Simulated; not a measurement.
Species: Zn2+. Configuration: [Ar] 3d10. All-electron calculation, scalar-relativistic Kohn-Sham, LDA (Slater exchange, VWN5 correlation), spin-unpolarised, spherical densities, finite nucleus; Fermi nuclear charge, rms radius 3.9283 fm. Program: a radial shooting solver on a logarithmic mesh with Libxc functionals.

Normalised radial functions P(r) = r R(r), r in bohr:

r,2s,4s
0.002894,0.2846,0.0328
0.004352,0.4049,0.0467
0.006545,0.5625,0.0648
0.009843,0.7529,0.0867
0.0148,0.9495,0.1090
0.02226,1.0834,0.1236
0.03347,1.0249,0.1148
0.05034,0.6007,0.0618
0.0757,-0.2895,-0.0457
0.1138,-1.4337,-0.1717
0.1698,-2.1715,-0.2069
0.2554,-1.9207,-0.0379
0.384,-0.9505,0.2566
0.5775,-0.2227,0.3267
0.8685,-0.0188,-0.0381
1.306,-0.0004,-0.5561
1.964,0.0000,-0.7556
2.953,0.0000,-0.4958
4.441,0.0000,-0.1483
6.679,0.0000,-0.0155

2s: eigenvalue -1176.8 eV, 1 radial node at r = 0.0676 bohr, <r> = 0.227 bohr, 90 % of the charge inside 0.351 bohr. 4s (empty): eigenvalue -23.238 eV, 3 radial nodes at r = 0.0650, 0.270, 0.843 bohr, <r> = 2.19 bohr, 90 % of the charge inside 3.24 bohr.

Time and hardware: the calculation behind this took 1 s (wall time) on one thread (processor not recorded).
